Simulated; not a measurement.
Values are calculated unless marked as measured or tabulated.
Ionisation of the radon ion Rn3+, [Hg] 6p3, to [Hg] 6p2 as the strength of local exchange is varied. Level of theory: scalar-relativistic Kohn-Sham, Slater X-alpha exchange (alpha = 2/3 is LDA exchange), no correlation, spin-polarised, spherical densities, finite nucleus; open shells are filled with parallel spins first (spin-orbit coupling, left out, can overturn this in heavy ions); Fermi nuclear charge, rms radius 5.6915 fm (a radial shooting solver on a logarithmic mesh with Libxc functionals).

alpha,E(Rn3+) (hartree),exchange (hartree),IE (eV),-e of the level emptied (eV),<r> of it (bohr)
0.553,-23455.9341,-328.6613,37.811,32.911 (6p),2.208
0.667,-23524.2468,-397.5632,39.649,34.722 (6p),2.168
0.736,-23565.6902,-439.4575,40.783,35.840 (6p),2.145
0.737,-23566.2913,-440.0657,40.799,35.856 (6p),2.145
0.769,-23585.5366,-459.5447,41.330,36.380 (6p),2.134
0.826,-23619.8558,-494.3181,42.284,37.323 (6p),2.116
0.931,-23683.2048,-558.6309,44.068,39.090 (6p),2.083

NIST Atomic Spectra Database: 37 +/- 1.7 eV (theoretical). The central value is not met in this range of alpha. Open shells are spherical and high-spin; term and fine-structure splittings are not resolved. Spin-orbit splitting is averaged out at the scalar-relativistic level.

Timing: 14 timed runs behind this took 0.36 to 0.38 s of wall time each (median 0.36 s), on one thread (processor not recorded).
